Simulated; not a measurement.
Reactions of C₃H₄BF (`C#CB(C)F`).

Computed with an electronic-structure code on PBE0-D4/def2-TZVP structures; ΔE is electronic, products minus reactants. CBS: MP2 limit from def2 TZ/QZ plus the TZ coupled-cluster correction, frozen cores. This one scheme is used for every species. Elements past krypton have def2 core potentials. For I, Se, Sn outer-core shells are correlated without core-valence functions, which leaves a few kJ/mol of doubt a bond. Scalar relativity is left out up to krypton. Each species was taken in one conformer, which may not be the lowest.

Question: Order these by ΔE at CCSD(T)/CBS, lowest first. (Estimate.)
A. `C#CB(C)F` + `S[SiH2][SeH]` → `C[Se][SiH2]S` + `C#CBF`
B. `C#CB(C)F` + HI → `CB(F)I` + `C#C`
C. `C#CB(C)F` + `C=N` → `C=NB(C)F` + `C#C`
D. `C#CB(C)F` + H₂ → `CBF` + `C#C`
E. `C#CB(C)F` + `[OH][Sn]([OH])([Cl])[Cl]` → `C[O][Sn]([OH])([Cl])[Cl]` + `C#CBF`
F. `C#CB(C)F` + `O[SiH2]F` → `C#CO[SiH2]F` + `CBF`

Answer: C (-0.32 eV), B (-0.22 eV), D (+0.30 eV), A (+0.57 eV), E (+1.16 eV), F (+1.63 eV).

Largest T1 diagnostic: 0.015, for `C#CBF`.

Wall-clock times of runs on species here: PBE0-D4/def2-TZVP vibrational analysis (13 runs), 0.15 s to 4.3 min each. They ran on 2 to 4 threads of various AMD EPYC, Arm Neoverse and Intel Xeon processors (where recorded). Some shared hosts; development build.
